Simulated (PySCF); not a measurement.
C4H12GeO4 (SMILES C[O][Ge]([O]C)([O]C)[O]C), singlet, at a GFN2-xTB geometry.

Input for PySCF:
```python
from pyscf import gto, scf, dft

mol = gto.M(
    atom='''
C    -0.787755   -2.356241   -1.346573
O    -0.646493   -0.943124   -1.321539
Ge   -0.000000    0.000000    0.000000
O    -0.414829    1.661168   -0.349770
C    -1.660539    2.121130   -0.853878
O    -0.672775   -0.692910    1.456417
C    -0.234917   -0.433668    2.782523
O     1.734097   -0.025134    0.214892
C     2.683210    0.668780   -0.582072
H    -1.388226   -2.585101   -2.228162
H    -1.294106   -2.719190   -0.452410
H     0.184630   -2.844834   -1.429517
H    -2.439775    2.051720   -0.092887
H    -1.967000    1.551678   -1.731065
H    -1.509213    3.166205   -1.127851
H     0.844591   -0.552434    2.873128
H    -0.510709    0.574999    3.095035
H    -0.740074   -1.163738    3.416523
H     2.765854    0.218114   -1.572630
H     2.416516    1.719946   -0.689653
H     3.637513    0.582634   -0.060510
''',
    basis='pcseg-0',
    charge=0,
    spin=0,
    verbose=4,
)

mf = dft.RKS(mol)
mf.xc = 'tpss'
mf = mf.density_fit(auxbasis='def2-universal-jkfit')
mf.kernel()
```

What does this run give for the HOMO energy, dipole moment, nuclear repulsion energy, HOMO-LUMO gap, Mulliken (on the basis functions themselves) charges in atom order?


* **HOMO energy**: -6.16 eV
* **dipole moment**: 0.00 D
* **nuclear repulsion energy**: 895.6821 Eh
* **HOMO-LUMO gap**: 5.87 eV
* **Mulliken (on the basis functions themselves) charges in atom order**: C1 -0.24, O2 -0.82, Ge3 1.80, O4 -0.82, C5 -0.24, O6 -0.82, C7 -0.24, O8 -0.82, C9 -0.24, H10 0.21, H11 0.20, H12 0.19, H13 0.19, H14 0.20, H15 0.21, H16 0.20, H17 0.19, H18 0.21, H19 0.19, H20 0.20, H21 0.21

Roughly what does it cost on one core?

about 40 core-seconds (a rough figure).
